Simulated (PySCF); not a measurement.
**Spin-rotation constants: `C#CCC[C@H](C)N=C`, C$_{7}$H$_{11}$N**

Molfile (atoms numbered from 1):
```
C7H11N
     RDKit          3D

 19 18  0  0  0  0  0  0  0  0999 V2000
    2.5852    1.7619    0.2243 C   0  0  0  0  0  0  0  0  0  0  0  0
    1.9917    0.9924   -0.4741 C   0  0  0  0  0  0  0  0  0  0  0  0
    1.2655    0.0484   -1.2989 C   0  0  0  0  0  0  0  0  0  0  0  0
    0.5292   -0.9963   -0.4531 C   0  0  0  0  0  0  0  0  0  0  0  0
   -0.5496   -0.3671    0.4379 C   0  0  2  0  0  0  0  0  0  0  0  0
   -1.1504   -1.4195    1.3703 C   0  0  0  0  0  0  0  0  0  0  0  0
   -1.6012    0.1254   -0.4092 N   0  0  0  0  0  0  0  0  0  0  0  0
   -1.9027    1.3374   -0.4061 C   0  0  0  0  0  0  0  0  0  0  0  0
    3.1111    2.4400    0.8274 H   0  0  0  0  0  0  0  0  0  0  0  0
    1.9735   -0.4544   -1.9644 H   0  0  0  0  0  0  0  0  0  0  0  0
    0.5444    0.5937   -1.9150 H   0  0  0  0  0  0  0  0  0  0  0  0
    1.2457   -1.5220    0.1809 H   0  0  0  0  0  0  0  0  0  0  0  0
    0.0507   -1.7187   -1.1162 H   0  0  0  0  0  0  0  0  0  0  0  0
   -0.0948    0.4427    1.0384 H   0  0  0  0  0  0  0  0  0  0  0  0
   -0.3709   -1.8607    1.9861 H   0  0  0  0  0  0  0  0  0  0  0  0
   -1.8966   -0.9665    2.0190 H   0  0  0  0  0  0  0  0  0  0  0  0
   -1.6292   -2.1994    0.7840 H   0  0  0  0  0  0  0  0  0  0  0  0
   -1.4128    2.0969    0.2165 H   0  0  0  0  0  0  0  0  0  0  0  0
   -2.6984    1.6751   -1.0553 H   0  0  0  0  0  0  0  0  0  0  0  0
  1  2  3  0
  2  3  1  0
  3  4  1  0
  4  5  1  0
  5  6  1  0
  5  7  1  0
  7  8  2  0
  1  9  1  0
  3 10  1  0
  3 11  1  0
  4 12  1  0
  4 13  1  0
  5 14  1  1
  6 15  1  0
  6 16  1  0
  6 17  1  0
  8 18  1  0
  8 19  1  0
M  END
```

Method: PySCF, GIAO wB97X-D/pcSseg-1 magnetisability, rotational g tensor and spin-rotation constants, non-relativistic, gas phase. Geometry: GFN2-xTB.

Task: Give the nuclear spin-rotation constants along the inertial axes (H = +C I·J) beside the isotropic shieldings.

Result: Rotational constants 2.8570, 1.3576, 1.1799 GHz. A star marks the isotopologue with that one atom substituted, in its own axes.
| atom | isotope | Caa (kHz) | Cbb (kHz) | Ccc (kHz) | mean (kHz) | σ (ppm) |
| --- | --- | --- | --- | --- | --- | --- |
| N7 | 14N | 0.320 | 0.493 | 0.191 | 0.335 | -156.2 |
| H9 | 1H | -0.206 | -0.151 | -0.042 | -0.133 | 30.5 |
| H10 | 1H | -0.203 | -0.101 | -0.049 | -0.117 | 29.6 |
| H11 | 1H | -0.269 | -0.005 | -0.110 | -0.128 | 29.9 |
| H12 | 1H | -0.294 | 0.001 | -0.109 | -0.134 | 30.3 |
| H13 | 1H | -0.223 | -0.141 | -0.009 | -0.124 | 30.1 |
| H14 | 1H | -0.196 | -0.112 | -0.006 | -0.105 | 28.4 |
| H15 | 1H | -0.258 | -0.022 | -0.111 | -0.130 | 30.7 |
| H16 | 1H | -0.189 | -0.111 | -0.060 | -0.120 | 30.7 |
| H17 | 1H | -0.184 | -0.127 | -0.035 | -0.116 | 30.1 |
| H18 | 1H | -0.128 | -0.085 | 0.026 | -0.062 | 24.0 |
| H19 | 1H | -0.171 | 0.030 | -0.067 | -0.069 | 24.6 |
| C1 | 13C* | 0.623 | 0.429 | 0.181 | 0.411 | 110.3 |
| C2 | 13C* | 0.726 | 0.498 | 0.153 | 0.459 | 97.5 |
| C3 | 13C* | 0.394 | 0.198 | 0.157 | 0.250 | 170.2 |
| C4 | 13C* | 0.479 | 0.242 | 0.208 | 0.310 | 147.7 |
| C5 | 13C* | 0.648 | 0.280 | 0.258 | 0.395 | 119.4 |
| C6 | 13C* | 0.420 | 0.199 | 0.199 | 0.273 | 160.4 |
| C8 | 13C* | 0.862 | 0.507 | 0.440 | 0.603 | 30.4 |

For the geometry as given, no vibrational averaging.

Task: How do the rotational constants and the g tensor change when H9, H10, H11, H12, H13, H14, H15, H16, H17, H18, H19 are replaced by deuterium?

Result: Constants 2.2753, 1.1848, 1.0274 GHz; g 0.0000, -0.0109, -0.0040, against -0.0002, -0.0124, -0.0047 before.

Time and hardware: the PySCF run behind this (19 atoms in its input) took 53 s of wall time on one thread of Intel Xeon Platinum 8488C, with a peak memory of 0.9 GiB. The host was shared, so the time is rough.
